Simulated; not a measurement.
Born–Oppenheimer molecular dynamics of ClF$_{2}$HSi (5 atoms, charge 0, multiplicity 1). It starts at the highest image of a converged band. Of that band: Neighbouring images differ by up to 1.2 eV, so the band resolves the path poorly. A vibrational analysis at the climbing image gives one clearly imaginary mode, 809i cm⁻¹: a first-order saddle point.

Level of theory: RKS PBE/def2-SVP.

| Property | Result |
| --- | --- |
| ensemble | NVE (velocity Verlet) |
| time step | 0.5 fs |
| steps asked | 200 |
| starting velocities drawn for | 100 K |
| seed | 11771 |

Frames 0.5 fs apart, positions in Å, forces in eV/Å.

Velocities at 20 fs (Å/ps):

```
Si 0.57 -1.11 -0.31
Cl 0.21 0.25 -0.03
H 8.82 -1.16 12.52
F -1.20 0.48 0.40
F -0.51 0.75 -0.55
```

```xyz
5
Properties=species:S:1:pos:R:3:forces:R:3 time_fs=20 energy_less_start_eV=0.021 T=46
Si 0.198 -0.007 -0.468 -0.12 0.20 0.29
Cl 1.200 0.005 1.866 0.08 0.00 -0.35
H 1.644 0.015 0.271 -0.03 -0.03 0.24
F -0.809 1.264 -0.331 0.08 0.21 -0.11
F -0.817 -1.265 -0.348 -0.02 -0.38 -0.07
5
Properties=species:S:1:pos:R:3:forces:R:3 time_fs=20.5 energy_less_start_eV=0.020 T=49
Si 0.198 -0.007 -0.468 -0.10 0.24 0.26
Cl 1.200 0.005 1.866 0.10 0.00 -0.35
H 1.649 0.015 0.277 -0.07 -0.03 0.25
F -0.809 1.265 -0.330 0.10 0.18 -0.10
F -0.817 -1.264 -0.348 -0.03 -0.39 -0.06
5
Properties=species:S:1:pos:R:3:forces:R:3 time_fs=21 energy_less_start_eV=0.019 T=52
Si 0.198 -0.008 -0.468 -0.08 0.27 0.23
Cl 1.200 0.005 1.866 0.11 0.00 -0.34
H 1.653 0.014 0.284 -0.10 -0.03 0.27
F -0.810 1.265 -0.330 0.12 0.16 -0.10
F -0.817 -1.264 -0.348 -0.05 -0.41 -0.06
5
Properties=species:S:1:pos:R:3:forces:R:3 time_fs=21.5 energy_less_start_eV=0.017 T=56
Si 0.198 -0.008 -0.468 -0.06 0.31 0.19
Cl 1.200 0.005 1.865 0.13 0.00 -0.33
H 1.657 0.013 0.292 -0.13 -0.03 0.28
F -0.811 1.265 -0.330 0.13 0.14 -0.09
F -0.818 -1.264 -0.349 -0.06 -0.42 -0.05
5
Properties=species:S:1:pos:R:3:forces:R:3 time_fs=22 energy_less_start_eV=0.015 T=60
Si 0.199 -0.009 -0.468 -0.05 0.34 0.15
Cl 1.200 0.005 1.865 0.15 0.00 -0.32
H 1.661 0.013 0.301 -0.16 -0.02 0.30
F -0.811 1.266 -0.330 0.14 0.12 -0.09
F -0.818 -1.264 -0.349 -0.08 -0.43 -0.04
5
Properties=species:S:1:pos:R:3:forces:R:3 time_fs=22.5 energy_less_start_eV=0.013 T=66
Si 0.199 -0.009 -0.469 -0.05 0.37 0.10
Cl 1.201 0.006 1.865 0.17 0.00 -0.31
H 1.664 0.012 0.310 -0.18 -0.02 0.31
F -0.812 1.266 -0.330 0.15 0.10 -0.08
F -0.818 -1.264 -0.349 -0.09 -0.44 -0.03
5
Properties=species:S:1:pos:R:3:forces:R:3 time_fs=23 energy_less_start_eV=0.011 T=72
Si 0.199 -0.009 -0.469 -0.05 0.40 0.05
Cl 1.201 0.006 1.865 0.19 -0.01 -0.28
H 1.667 0.011 0.320 -0.20 -0.02 0.33
F -0.812 1.266 -0.330 0.16 0.08 -0.08
F -0.819 -1.263 -0.350 -0.10 -0.44 -0.02
5
Properties=species:S:1:pos:R:3:forces:R:3 time_fs=23.5 energy_less_start_eV=0.008 T=80
Si 0.199 -0.010 -0.469 -0.05 0.42 -0.02
Cl 1.201 0.006 1.865 0.21 -0.01 -0.26
H 1.669 0.010 0.330 -0.21 -0.02 0.35
F -0.813 1.266 -0.329 0.17 0.06 -0.07
F -0.819 -1.263 -0.350 -0.12 -0.45 -0.01
5
Properties=species:S:1:pos:R:3:forces:R:3 time_fs=24 energy_less_start_eV=0.004 T=89
Si 0.200 -0.010 -0.469 -0.06 0.44 -0.08
Cl 1.201 0.006 1.865 0.23 -0.01 -0.23
H 1.671 0.009 0.342 -0.22 -0.02 0.37
F -0.813 1.267 -0.329 0.18 0.04 -0.06
F -0.819 -1.263 -0.350 -0.13 -0.45 0.00
5
Properties=species:S:1:pos:R:3:forces:R:3 time_fs=24.5 energy_less_start_eV=0.000 T=101
Si 0.200 -0.011 -0.469 -0.08 0.46 -0.16
Cl 1.201 0.006 1.865 0.25 -0.01 -0.19
H 1.672 0.008 0.354 -0.21 -0.02 0.38
F -0.814 1.267 -0.329 0.18 0.03 -0.05
F -0.820 -1.264 -0.351 -0.14 -0.46 0.02
5
Properties=species:S:1:pos:R:3:forces:R:3 time_fs=25 energy_less_start_eV=-0.005 T=114
Si 0.200 -0.011 -0.469 -0.10 0.47 -0.24
Cl 1.202 0.006 1.864 0.27 -0.01 -0.14
H 1.673 0.007 0.368 -0.20 -0.02 0.40
F -0.814 1.268 -0.329 0.18 0.01 -0.04
F -0.820 -1.264 -0.351 -0.15 -0.46 0.03
5
Properties=species:S:1:pos:R:3:forces:R:3 time_fs=25.5 energy_less_start_eV=-0.011 T=129
Si 0.200 -0.011 -0.469 -0.12 0.48 -0.33
Cl 1.202 0.006 1.864 0.28 -0.01 -0.09
H 1.673 0.006 0.382 -0.19 -0.01 0.41
F -0.815 1.268 -0.329 0.18 0.00 -0.03
F -0.820 -1.264 -0.351 -0.16 -0.46 0.04
```

Of the whole run (100 fs, mean temperature of the second half 1117 K): The conserved energy stayed within 0.2 meV per atom of its start (net change 0.069 meV per atom), so the integration is sound. The kinetic energy rose, since the run started high on the potential surface and went downhill. It ends in pieces (ClH + F2Si), so much of that is their flight and rotation, not heat. A run of 0.1 ps of so small a system gives no equilibrium averages. The orbitals stay closed-shell, which can raise the energy where a bond breaks towards radicals; this wasn't checked here.

The run took 4.1 min on 1 thread of AMD EPYC 7R43 64-Core Processor (Zen 3), on a shared host, peak memory 0.13 GiB.
